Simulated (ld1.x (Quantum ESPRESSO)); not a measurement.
Scattering properties, ultrasoft potential for tantalum

- Element: Ta (Z = 73)
- Generator: ld1.x (Quantum ESPRESSO) 7.5
- Type: ultrasoft
- Functional: LDA (PZ)
- Relativity: fully relativistic
- Frozen core: [Kr] 4d10 4f14
- Valence charge: 13
- Reference configuration: 5s2 5p6 5d3 6s2 6p0
- Partial waves: 5s (bound): rcut 1.40, rcutus 1.90 bohr; 6s (bound): rcut 1.40, rcutus 1.90 bohr; 5p (bound): rcut 1.70, rcutus 2.15 bohr; 6p (bound, empty): rcut 1.70, rcutus 2.15 bohr; 5d (bound): rcut 3.05, rcutus 3.25 bohr; 5d channel at 0.45 Ry: rcut 3.05, rcutus 3.25 bohr
- Local potential: all-electron potential smoothed inside 1.45 bohr (lloc = -2)
- Core correction: a·sin(br)/r model core, default radius (core density twice the valence density)
- Augmentation charge: built from norm-conserving waves at rcut, not smoothed further

Open shells are filled in proportion to 2j + 1 (rel_dist='average').

The phase is arctan(r·u′/u) with u = r·R(r), unwrapped; energies in Ry, scanned from -7 to 5 Ry. A pole is an energy at which the radial function vanishes at the test radius. The pseudo phase is shifted by a multiple of π to meet the all-electron one at the reference energy, and phase errors are pseudo minus all-electron; the curves can meet again beyond the range given. Levels narrower than the energy grid can be missing from the lists of poles.

Q: For each channel, where are the poles, and over which energies does the pseudopotential scatter like the atom?

A:

```tsv
channel	radius (bohr)	reference energy (Ry)	poles, all-electron	poles, pseudo	unbroken range about the reference energy with phases within 0.05 rad	phase error 1 Ry above the reference energy (rad)
s	3.55	-0.41	0.35, 4.98	0.06, 0.84	not even at the reference energy	-3.032
p3/2	3.55	-0.10	-2.71, 1.39	-2.84, 2.10	not even at the reference energy	+0.136
d3/2	3.55	-0.31	-0.12, 3.04	-0.14	not even at the reference energy	+0.267
d5/2	3.55	-0.26	-0.06, 3.12	-0.14	not even at the reference energy	+0.249
```

A Bessel basis up to 400 Ry misses an occupied level by 0.57 Ry, so cutoffs and ghosts were not judged. Its overlap operator is not positive definite in a basis up to 400 Ry (lowest eigenvalue p1/2 -0.07, d3/2 -114.15, d5/2 -72.16), so the file is unfit for use: the generalised eigenproblem breaks down once the basis is large enough, and its test numbers describe a broken file. The potential misses its own reference levels by up to 1.9 eV, so it is not fit for use.

Phases in the d5/2 channel:

```json
{"E (Ry)": "-7.00", "all-electron": "1.464", "pseudo": "1.465"}
{"E (Ry)": "-6.48", "all-electron": "1.460", "pseudo": "1.462"}
{"E (Ry)": "-5.96", "all-electron": "1.455", "pseudo": "1.457"}
{"E (Ry)": "-5.44", "all-electron": "1.449", "pseudo": "1.452"}
{"E (Ry)": "-4.92", "all-electron": "1.443", "pseudo": "1.446"}
{"E (Ry)": "-4.40", "all-electron": "1.435", "pseudo": "1.440"}
{"E (Ry)": "-3.88", "all-electron": "1.426", "pseudo": "1.432"}
{"E (Ry)": "-3.36", "all-electron": "1.415", "pseudo": "1.423"}
{"E (Ry)": "-2.84", "all-electron": "1.401", "pseudo": "1.412"}
{"E (Ry)": "-2.32", "all-electron": "1.382", "pseudo": "1.397"}
{"E (Ry)": "-1.80", "all-electron": "1.354", "pseudo": "1.374"}
{"E (Ry)": "-1.28", "all-electron": "1.305", "pseudo": "1.335"}
{"E (Ry)": "-0.76", "all-electron": "1.176", "pseudo": "1.206"}
{"E (Ry)": "-0.24", "all-electron": "-1.154", "pseudo": "-1.383"}
{"E (Ry)": "0.28", "all-electron": "-1.778", "pseudo": "-1.701"}
{"E (Ry)": "0.80", "all-electron": "-2.060", "pseudo": "-1.769"}
{"E (Ry)": "1.32", "all-electron": "-3.308", "pseudo": "-1.829"}
{"E (Ry)": "1.84", "all-electron": "-4.380", "pseudo": "-1.906"}
{"E (Ry)": "2.36", "all-electron": "-4.592", "pseudo": "-2.032"}
{"E (Ry)": "2.88", "all-electron": "-4.683", "pseudo": "-2.287"}
{"E (Ry)": "3.40", "all-electron": "-4.743", "pseudo": "-2.899"}
{"E (Ry)": "3.92", "all-electron": "-4.801", "pseudo": "-3.766"}
{"E (Ry)": "4.44", "all-electron": "-4.879", "pseudo": "-4.201"}
{"E (Ry)": "4.96", "all-electron": "-5.052", "pseudo": "-4.387"}
```

Time and hardware: the calculation behind this took 3.5 s on one thread (processor not recorded).
